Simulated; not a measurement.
GaH2(iPr) (C3H9Ga). The state is a singlet with charge 0. Geometry PBE0-D4/def2-SVP; atoms count from 1.

Cartesian coordinates in Å:
```
C 0.1276 -0.2798 -0.3391
C -1.3087 0.1304 -0.6560
C 0.2053 -1.0472 0.9818
Ga 1.3287 1.3044 -0.2562
H 2.6869 1.3882 -1.0536
H 0.9068 2.5110 0.6746
H 0.4970 -0.9365 -1.1460
H -1.4011 0.6276 -1.6356
H -1.7119 0.8223 0.1029
H -1.9786 -0.7486 -0.6769
H -0.4577 -1.9316 0.9659
H 1.2218 -1.4135 1.2022
H -0.1160 -0.4267 1.8359
```

Another isomer (singlet) lies 0.88 eV lower at PBE0-D4/def2-TZVP; other spin states weren't run for this one.

Question: Estimate the Mulliken populations from the PBE0/def2-TZVP orbitals of the program.

Answer: 
```tsv
atom	charge (e)
C1	-0.14
C2	-0.39
C3	-0.41
Ga4	0.26
H5	-0.09
H6	-0.08
H7	0.10
H8	0.12
H9	0.13
H10	0.12
H11	0.12
H12	0.13
H13	0.13
```
Mulliken values depend strongly on the basis.

Question: And the Mayer bond orders between heavy atoms (over 0.3)?

Answer: C1–C2 0.99 (1.53 Å); C1–C3 1.00 (1.53 Å); C1–Ga4 0.92 (1.99 Å).
